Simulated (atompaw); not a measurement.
**Hf (Z = 72): PAW (atompaw) pseudisation with LDA (PW92), scalar-relativistic reference atom.**

* Element: Hf
* Generator: atompaw 4.2.0.5
* Type: PAW
* Functional: LDA (PW92)
* Relativity: scalar-relativistic
* Frozen core: [Kr] 4d10 4f14
* Valence charge: 12
* Reference configuration: 5s2 5p6 5d2 6s2 6p0
* Partial waves: 5s (bound): rc 1.80 bohr; 6s (bound): rc 1.65 bohr; 5p (bound): rc 2.10 bohr; 6p (bound, empty): rc 2.20 bohr; 5d (bound): rc 3.00 bohr; 5d channel at 0.45 Ry: rc 3.00 bohr
* Local potential: troulliermartins scheme with l = 3 at 0 Ry, radius 2.60 bohr
* Core correction: smooth core density matched at 2.80 bohr
* Augmentation charge: sinc compensation charge, radius 2.80 bohr; PAW radius 3.00 bohr; waves and projectors: custom polynom vanderbiltortho

All-electron outer shells of the reference configuration (LDA (PW92), scalar-relativistic, ld1.x):

| shell | level (eV) | outermost node (bohr) | outermost maximum (bohr) |
| --- | --- | --- | --- |
| 4d | -206.47 | 0.23 | 0.47 |
| 5s | -67.18 | 0.55 | 1.01 |
| 5p | -35.71 | 0.60 | 1.16 |
| 4f | -17.03 | – | 0.45 |
| 6s | -5.26 | 1.37 | 2.89 |
| 5d | -2.87 | 0.67 | 1.71 |
| 6p | -1.47 | 1.66 | 4.05 |

Question: Is a potential produced?

Answer: No. atompaw 4.2.0.5 stopped with "atompaw: The overlap operator has at least one negative eigenvalue!": the overlap operator built from these waves and projectors is not positive definite.

Cost: the atompaw run behind this lasted 55 s of wall time on one thread (processor not recorded).
